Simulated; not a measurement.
# Reading a saddle point

A first-order saddle point of CH₆O₂SSi, closed shell, PBE0-D4/def2-TZVP, with one imaginary mode of 1060i cm⁻¹:

| atom | x (Å) | y (Å) | z (Å) |
| --- | --- | --- | --- |
| H1 | 1.5098 | -0.0864 | 0.8637 |
| Si2 | 0.7990 | 1.1362 | -0.4707 |
| C3 | -0.8576 | 0.1407 | -0.2188 |
| S4 | -2.3656 | 0.8604 | -0.6697 |
| O5 | -0.8598 | -0.9914 | 0.3171 |
| H6 | 0.2892 | -1.2145 | 0.8320 |
| O7 | 1.3373 | -1.1121 | 1.2914 |
| H8 | 1.0842 | 0.5797 | -1.8417 |
| H9 | 0.2706 | 2.5072 | -0.7672 |
| H10 | -3.1676 | -0.1153 | -0.1897 |
| H11 | 1.9608 | -1.7047 | 0.8535 |

Basis: def2-TZVPP and def2-QZVPP; cores frozen in the correlated methods. Extrapolation: Hartree–Fock as exp(−7.88 √X), correlation as X^−2.97.

**Question.** Which contacts change along the imaginary mode, and what lies on either side? (A judgement: the text doesn't fix the answer.)

**Answer.** Computed: The step is CH₄OSSi ([O][C]([SiH3])[SH]) + H₂O → CH₄OSSi ([OH][C]([SiH2])[SH]) + H₂O, with the molecules in contact on both sides. Shortening one way: H1–O7, O5–H6; lengthening the same way: H1–Si2, H6–O7.
```json
{"pair": "H1–O7", "one side (Å)": "2.74", "saddle (Å)": "1.12", "other side (Å)": "0.97"}
{"pair": "O5–H6", "one side (Å)": "1.87", "saddle (Å)": "1.28", "other side (Å)": "1.00"}
{"pair": "H1–Si2", "one side (Å)": "1.48", "saddle (Å)": "1.94", "other side (Å)": "2.64"}
{"pair": "H6–O7", "one side (Å)": "0.97", "saddle (Å)": "1.15", "other side (Å)": "1.66"}
```

**Question.** Which side is lower, and how far does the saddle lie above each? (Judge from chemistry; the value comes from the calculation.)

**Answer.** The calculation gives: The side with H1–Si2, H6–O7 short is lower by 1.434 eV; the saddle lies 1.957 eV above it and 0.523 eV above the other (CCSD(T) at an estimated basis limit (MP2 extrapolated from triple and quadruple zeta, plus CCSD(T) − MP2 in triple zeta); electronic energies).

No T1 diagnostic of these runs exceeds 0.021. The restricted Hartree–Fock reference is unstable towards an unrestricted one at one or more of these structures.

Labels in which every atom is bracketed show which atoms are joined, not bond orders.

For scale, one of the runs: CCSD(T)/def2-TZVPP, 261 basis functions, launched by `dft run in.yaml --threads 8 --pin off --events-out ev --progress --plain --max-ram 19148MiB`. The run took 26 s on 8 CPU threads of an AMD EPYC 9R45 (shared host), with 6.2 GiB of host memory at its peak.
